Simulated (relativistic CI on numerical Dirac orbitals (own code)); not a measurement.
## Fr²⁹⁺: computed level list

Computed by Dirac-Coulomb-Breit CI, KLI orbitals optimised for each configuration, model QED (radiative potential, 1s self-energy scaled to tabulated hydrogen-like ionisation energies), unscaled Slater integrals (own radial code, finite nucleus).

Configuration list (outside the closed core [Ar] 3d10): 4s2 4p6 4d10 4f12, 4s2 4p6 4d10 4f11 5s, 4s2 4p6 4d9 4f13, 4s2 4p6 4d10 4f10 5s2, 4s2 4p6 4d10 4f11 5p, 4s2 4p6 4d10 4f10 5s 5p, 4s2 4p6 4d8 4f14, 4s2 4p5 4d10 4f13, 4s2 4p6 4d9 4f12 5s, 4s2 4p6 4d10 4f11 5f, 4s2 4p6 4d10 4f11 6s, 4s 4p6 4d10 4f13, 4s2 4p6 4d10 4f11 6p, 4s2 4p4 4d10 4f14, 4s2 4p5 4d9 4f14, 4p6 4d10 4f14. Levels of other configurations are missing.

The lowest level is 4s2 4p6 4d10 4f12 3H_6, with 97 % of that term; Hund's rules for 4s2 4p6 4d10 4f12 give 3H with J = 6, in agreement.

| No. | Configuration | Term | J | E (cm⁻¹) | % | Landé g | Lifetime (s) |
| --- | --- | --- | --- | --- | --- | --- | --- |
| 1 | 4s2 4p6 4d10 4f12 | 3H | 6 | 0 | 97 | 1.157 |  |
| 2 | 4s2 4p6 4d10 4f12 | 3F | 4 | 11591 | 60 | 1.137 | 1.44e+04 |
| 3 | 4s2 4p6 4d10 4f12 | 1D | 2 | 48961 | 50 | 0.969 | 1.81e+01 |
| 4 | 4s2 4p6 4d10 4f12 | 3H | 5 | 60351 | 100 | 1.029 | 1.74e-04 |
| 5 | 4s2 4p6 4d10 4f12 | 3F | 4 | 72949 | 35 | 1.020 | 4.14e-04 |
| 6 | 4s2 4p6 4d10 4f12 | 3F | 3 | 76742 | 100 | 1.079 | 2.24e-04 |
| 7 | 4s2 4p6 4d10 4f12 | 3P | 0 | 109219 | 75 |  | 4.75e-01 |
| 8 | 4s2 4p6 4d10 4f12 | 3P | 2 | 112077 | 56 | 1.132 | 2.61e-04 |
| 9 | 4s2 4p6 4d10 4f12 | 1I | 6 | 127008 | 97 | 1.001 | 4.46e-04 |
| 10 | 4s2 4p6 4d10 4f12 | 3H | 4 | 130987 | 63 | 0.880 | 1.11e-04 |
| 11 | 4s2 4p6 4d10 4f12 | 3P | 1 | 137439 | 100 | 1.497 | 3.25e-04 |
| 12 | 4s2 4p6 4d10 4f12 | 1D | 2 | 170110 | 49 | 1.053 | 1.00e-04 |
| 13 | 4s2 4p6 4d10 4f12 | 1S | 0 | 258523 | 75 |  | 4.15e-05 |
| 14 | 4f11(4I°) 5s | 5I° | 8 | 989337 | 89 | 1.232 |  |
| 15 | 4f11(4I°) 5s | 3I° | 7 | 1005015 | 54 | 1.132 | 2.36e-06 |
| 16 | 4f11(4F°) 5s | 5F° | 5 | 1027526 | 41 | 1.246 | 8.27e-07 |
| 17 | 4f11(2G°) 5s | 3G° | 4 | 1035584 | 23 | 1.026 | 5.25e-07 |
| 18 | 4f11(2H°) 5s | 3H° | 6 | 1035852 | 51 | 1.189 | 5.23e-07 |
| 19 | 4f11(2H°) 5s | 3H° | 5 | 1043786 | 28 | 1.030 | 3.56e-07 |
| 20 | 4f11(2P°) 5s | 3P° | 2 | 1049680 | 37 | 1.499 | 1.83e-07 |
| 21 | 4f11(4I°) 5s | 5I° | 7 | 1052652 | 63 | 1.155 | 5.08e-06 |
| 22 | 4f11(2D°) 5s | 3D° | 1 | 1055049 | 39 | 0.892 | 1.48e-07 |
| 23 | 4f11(4I°) 5s | 5I° | 6 | 1057981 | 51 | 1.057 | 5.96e-06 |
| 24 | 4f11(2D°) 5s | 3D° | 3 | 1079295 | 48 | 1.285 | 3.32e-07 |
| 25 | 4f11(4F°) 5s | 5F° | 4 | 1081719 | 34 | 0.982 | 1.17e-06 |
| 26 | 4f11(4F°) 5s | 5F° | 5 | 1083479 | 32 | 1.114 | 1.08e-06 |
| 27 | 4f11(4F°) 5s | 5F° | 2 | 1083837 | 32 | 1.060 | 3.97e-07 |
| 28 | 4f11(4G°) 5s | 5G° | 6 | 1089802 | 46 | 1.187 | 8.24e-06 |
| 29 | 4f11(4F°) 5s | 5F° | 4 | 1091801 | 36 | 1.209 | 1.88e-06 |
| 30 | 4f11(4G°) 5s | 5G° | 5 | 1096033 | 28 | 1.059 | 2.48e-06 |
| 31 | 4f11(4F°) 5s | 3F° | 3 | 1099576 | 43 | 1.100 | 5.40e-07 |
| 32 | 4f11(4S°) 5s | 5S° | 2 | 1100307 | 43 | 1.396 | 3.27e-07 |
| 33 | 4s2 4p6 4d10 4f11 5s | 3F° | 4 | 1101467 | 26 | 1.157 | 1.00e-06 |
| 34 | 4f11(2K°) 5s | 3K° | 8 | 1102098 | 75 | 1.118 | 2.01e-04 |
| 35 | 4f11(2G°) 5s | 3G° | 3 | 1102734 | 38 | 0.926 | 2.89e-07 |
| 36 | 4f11(4S°) 5s | 3S° | 1 | 1105674 | 44 | 1.061 | 2.38e-07 |
| 37 | 4f11(2K°) 5s | 3K° | 7 | 1107861 | 45 | 1.004 | 7.01e-07 |
| 38 | 4f11(4G°) 5s | 5G° | 5 | 1110349 | 41 | 1.206 | 1.53e-06 |
| 39 | 4f11(4G°) 5s | 3G° | 4 | 1120241 | 35 | 1.122 | 7.21e-07 |
| 40 | 4f11(2D°) 5s | 3D° | 3 | 1125155 | 43 | 1.295 | 3.40e-07 |
| 41 | 4f11(2P°) 5s | 3P° | 0 | 1127836 | 82 |  | 1.18e-07 |
| 42 | 4f11(2D°) 5s | 1D° | 2 | 1130193 | 26 | 0.983 | 2.93e-07 |
| 43 | 4f11(2H°) 5s | 3H° | 6 | 1130519 | 36 | 1.059 | 1.10e-06 |
| 44 | 4f11(2P°) 5s | 3P° | 1 | 1132041 | 53 | 1.348 | 1.49e-07 |
| 45 | 4f11(2I°) 5s | 3I° | 7 | 1133099 | 52 | 1.073 | 3.63e-07 |
| 46 | 4f11(2K°) 5s | 3K° | 6 | 1133480 | 36 | 0.985 | 4.90e-07 |
| 47 | 4f11(2H°) 5s | 3H° | 5 | 1134495 | 32 | 1.004 | 8.36e-07 |
| 48 | 4f11(4G°) 5s | 5G° | 2 | 1141477 | 37 | 0.834 | 9.38e-07 |
| 49 | 4f11(4D°) 5s | 5D° | 4 | 1141507 | 67 | 1.362 | 6.26e-06 |
| 50 | 4f11(2L°) 5s | 3L° | 9 | 1143884 | 100 | 1.107 |  |
| 51 | 4f11(2D°) 5s | 3D° | 1 | 1143887 | 44 | 0.783 | 2.01e-07 |
| 52 | 4f11(4D°) 5s | 3D° | 2 | 1144094 | 24 | 1.039 | 6.50e-07 |
| 53 | 4f11(4I°) 5s | 5I° | 4 | 1144826 | 37 | 0.902 | 3.64e-06 |
| 54 | 4f11(2H°) 5s | 3H° | 6 | 1145205 | 35 | 1.088 | 3.99e-07 |
| 55 | 4f11(2I°) 5s | 3I° | 5 | 1146600 | 55 | 0.943 | 2.70e-07 |
| 56 | 4f11(4G°) 5s | 3G° | 3 | 1148670 | 27 | 1.028 | 6.12e-07 |
| 57 | 4f11(4I°) 5s | 3I° | 5 | 1148840 | 41 | 1.051 | 1.30e-06 |
| 58 | 4f11(2L°) 5s | 3L° | 8 | 1150054 | 54 | 1.004 |  |
| 59 | 4f11(4D°) 5s | 3D° | 3 | 1155219 | 60 | 1.236 | 5.12e-07 |
| 60 | 4f11(4G°) 5s | 5G° | 3 | 1168500 | 33 | 1.011 | 1.46e-06 |
| 61 | 4f11(2G°) 5s | 3G° | 4 | 1173377 | 49 | 1.042 | 6.47e-07 |
| 62 | 4f11(2H°) 5s | 3H° | 4 | 1175404 | 68 | 0.870 | 7.88e-07 |
| 63 | 4f11(2D°) 5s | 3D° | 2 | 1175682 | 33 | 0.947 | 2.45e-07 |
| 64 | 4f11(2H°) 5s | 3H° | 5 | 1177499 | 43 | 1.052 | 2.87e-07 |
| 65 | 4f11(4G°) 5s | 3G° | 3 | 1178904 | 41 | 1.028 | 1.14e-06 |
| 66 | 4f11(4D°) 5s | 5D° | 1 | 1181704 | 28 | 0.966 | 3.44e-07 |
| 67 | 4f11(2P°) 5s | 3P° | 2 | 1182440 | 29 | 1.261 | 3.00e-07 |
| 68 | 4f11(2I°) 5s | 3I° | 7 | 1184189 | 48 | 1.071 | 7.24e-07 |
| 69 | 4f11(2K°) 5s | 3K° | 6 | 1185734 | 38 | 0.951 | 3.71e-07 |
| 70 | 4f11(2L°) 5s | 3L° | 7 | 1202391 | 81 | 0.896 | 1.52e-06 |

Energies count from the lowest computed level; ° marks odd parity; lifetimes are radiative, by E1, M1, E2, M2 decay to levels of this space only; some are left blank where a channel outside the calculation adds to the decay or the decay crosses a small, uncertain gap. Percentages are summed over parent terms; the parents shown are those of the largest component, closed shells are left out there.

The mean weight of the leading LS term, summed over parents, in these 70 levels is 50 %, and that of the leading jj configuration (from the same eigenvectors) 84 %, so jj coupling describes them better and the LS labels are nominal.

At this charge energies of transitions that change n are usually good to better than 1 %, and those within a shell (Δn = 0) to a few per cent. Terms inside the open d or f shell come out 10 to 20 % too wide with unscaled integrals.

LS names give the leading component of a level, which can be under half, so a name can repeat, a term be missing and a line seem to break the LS rules.

Time and hardware: the run behind this took 2.6 s of wall time on one thread (processor not recorded).
